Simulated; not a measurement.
Fm+, configuration [Ar] 3d9 4s2 4p6 4d10 4f14 5s2 5p6 5d10 5f12 6s2 6p6 7s2 (not the ground configuration).

Calculated with a radial shooting solver on a logarithmic mesh with Libxc functionals: Dirac Kohn-Sham, PBE, spin-unpolarised, spherical densities, finite nucleus; open shells are shared between the two j in proportion to 2j + 1; Fermi nuclear charge, rms radius 5.89 fm (estimated from 0.836 A^(1/3) + 0.57 fm).

Energy parts (hartree):
part                       energy
total                 -34712.8559
kinetic                44726.9473
electron-nucleus      -91547.6956
Hartree                12663.3369
exchange-correlation    -555.4445

Orbitals (lengths in bohr, moments of r in powers of bohr; <r^-3> diverges for s and p1/2):
orbital,occ.,eigenvalue (hartree),<r^-3>,<r^4>,<r>,<1/r>,small-component weight
1s1/2,2,-5228.794,-,1.242e-07,0.01201,143.4,1.55e-01
2s1/2,2,-1013.152,-,0.00001606,0.04947,37.03,3.72e-02
2p1/2,2,-981.6271,-,8.890e-06,0.03949,37.10,3.75e-02
2p3/2,4,-766.6900,48090,0.00001962,0.05086,25.13,3.05e-02
3s1/2,2,-264.6447,-,0.0005645,0.1291,13.37,1.30e-02
3p1/2,2,-250.0123,-,0.0004684,0.1205,13.31,1.30e-02
3p3/2,4,-199.0377,12480,0.0008300,0.1406,10.12,1.09e-02
3d3/2,3.6,-176.1510,2245,0.0005102,0.1205,10.02,1.08e-02
3d5/2,5.4,-166.3150,1638,0.0005970,0.1263,9.438,1.03e-02
4s1/2,2,-71.34875,-,0.01085,0.2775,5.761,4.92e-03
4p1/2,2,-64.46474,-,0.01073,0.2740,5.662,4.83e-03
4p3/2,4,-50.49614,3483,0.01779,0.3123,4.564,4.02e-03
4d3/2,4,-39.62425,601.5,0.01755,0.3051,4.399,3.81e-03
4d5/2,6,-37.12307,425.4,0.02004,0.3160,4.192,3.63e-03
4f5/2,6,-22.76703,112.6,0.01803,0.2968,3.975,3.31e-03
4f7/2,8,-22.05209,104.1,0.01920,0.3020,3.896,3.24e-03
5s1/2,2,-16.75757,-,0.1743,0.5621,2.626,1.72e-03
5p1/2,2,-13.87664,-,0.1996,0.5777,2.518,1.62e-03
5p3/2,4,-10.22374,904.6,0.3359,0.6578,2.094,1.31e-03
5d3/2,4,-5.98604,134.7,0.5063,0.7154,1.881,1.10e-03
5d5/2,6,-5.43848,93.27,0.5896,0.7426,1.797,1.03e-03
6s1/2,2,-2.64902,-,4.186,1.235,1.094,4.19e-04
6p1/2,2,-1.77768,-,6.632,1.368,0.9751,3.38e-04
6p3/2,4,-1.20318,131.3,13.83,1.634,0.7903,2.35e-04
5f5/2,5.14286,-0.74612,13.85,3.334,1.019,1.306,5.82e-04
5f7/2,6.85714,-0.66271,12.37,3.942,1.053,1.266,5.52e-04
7s1/2,2,-0.40594,-,222.1,3.299,0.3803,5.49e-05

The highest occupied level is 7s1/2 at -11.046 eV. Summed over all electrons, <r^2> = 73.04 bohr^2, which gives a Langevin (diamagnetic) susceptibility term of -57.9 x 10^-6 cm^3/mol.

The run behind this took 0.22 s of wall time on one thread (processor not recorded).
